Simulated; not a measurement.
Reactions of CH7ClSiSn (`C[SiH](Cl)[SnH3]`).

Computed with an electronic-structure code on PBE0-D4/def2-TZVP structures; ΔE is electronic, products minus reactants. CCSD(T)/CBS adds triple-zeta CCSD(T) − MP2 to the extrapolated MP2 energy (def2 sets, frozen cores). This one scheme is used for every species. Functionals use def2-TZVPP. def2 core potentials past Kr. For Br, Ge, Se, Sn, Zr outer-core shells are correlated without core-valence functions, which leaves a few kJ/mol of doubt a bond. Scalar relativity is left out up to krypton. One conformer a species, not always the lowest. Close contacts that the SMILES don't draw, and that count in the energies: Br···B 2.29 Å in `[SiH3]BCBr`.

| reaction | B2PLYP (kcal/mol) | CCSD/CBS(def2) (kcal/mol) | PBE0-D4 (kcal/mol) |
| --- | --- | --- | --- |
| `C[SiH](Cl)[SnH3]` + `N#[C][AlH2]` → `N#[C][SnH3]` + `C[SiH]([AlH2])Cl` | 17.7 | 18.0 | 16.8 |
| `C[SiH](Cl)[SnH3]` + CH₃OH → `Cl[SiH2][SnH3]` + dimethyl ether | 19.7 | 21.3 | 20.9 |
| `C[SiH](Cl)[SnH3]` + `C[O][GeH2][OH]` → `C[SiH](O)[SnH3]` + `C[O][GeH2][Cl]` | -6.1 | -5.7 | -5.7 |
| `C[SiH](Cl)[SnH3]` + `C[SiH2][SiH2]O` → `C[SiH](Cl)[SiH2]O` + `C[SiH2][SnH3]` | -1.2 | -1.3 | -1.4 |
| `C[SiH](Cl)[SnH3]` + `[SiH3]BCBr` → `[SiH3]B[CH2][SnH3]` + `C[SiH](Cl)Br` | -31.4 | -33.0 | -29.7 |
| `C[SiH](Cl)[SnH3]` + `COB(C)O` → `COB(C)OC` + `Cl[SiH2][SnH3]` | 23.8 | 24.8 | 25.0 |
| `C[SiH](Cl)[SnH3]` + `C[SeH]` → `C[Se][SnH3]` + `C[SiH2]Cl` | -12.8 | -13.0 | -10.9 |
| `C[SiH](Cl)[SnH3]` + `C#[C][Zr]([OH])([OH])[F]` → `C#[C][Zr]([OH])([F])[O]C` + `Cl[SiH2][SnH3]` | 20.7 | 22.7 | 22.1 |
| `C[SiH](Cl)[SnH3]` + `CC(Cl)CCl` → `C[SiH](Cl)CCl` + `C[CH](Cl)[SnH3]` | 6.5 | 6.5 | 8.4 |
| `C[SiH](Cl)[SnH3]` + `N[SiH](O)F` → `N[SiH](O)[SnH3]` + `C[SiH](F)Cl` | 6.0 | 6.8 | 6.2 |

Question: Give the CCSD(T)/CBS values in the same order. (Estimate.)

Answer: The calculation gave: 17.9, 21.5, -5.4, -1.3, -32.6, 25.1, -12.8, 22.8, 6.3, 6.7 kcal/mol.

Largest T1 diagnostic: 0.017, for `C#[C][Zr]([OH])([OH])[F]`.

Wall times of runs on species here (5 to 15 atoms): PBE0-D4/def2-TZVPP single point (29 runs), 0.85 to 6 s each on 2 to 4 threads, plus one NVIDIA H100 GPU for 2 of the runs; PBE0-D4/def2-TZVP vibrational analysis (23 runs), 29 s to 3.9 min each on 2 to 4 threads, plus one NVIDIA H100 GPU for one of the runs. They ran on various AMD EPYC, Arm Neoverse and Intel Xeon processors (where recorded). Some hosts and some GPUs were shared, so the times are rough. The program was a development build.
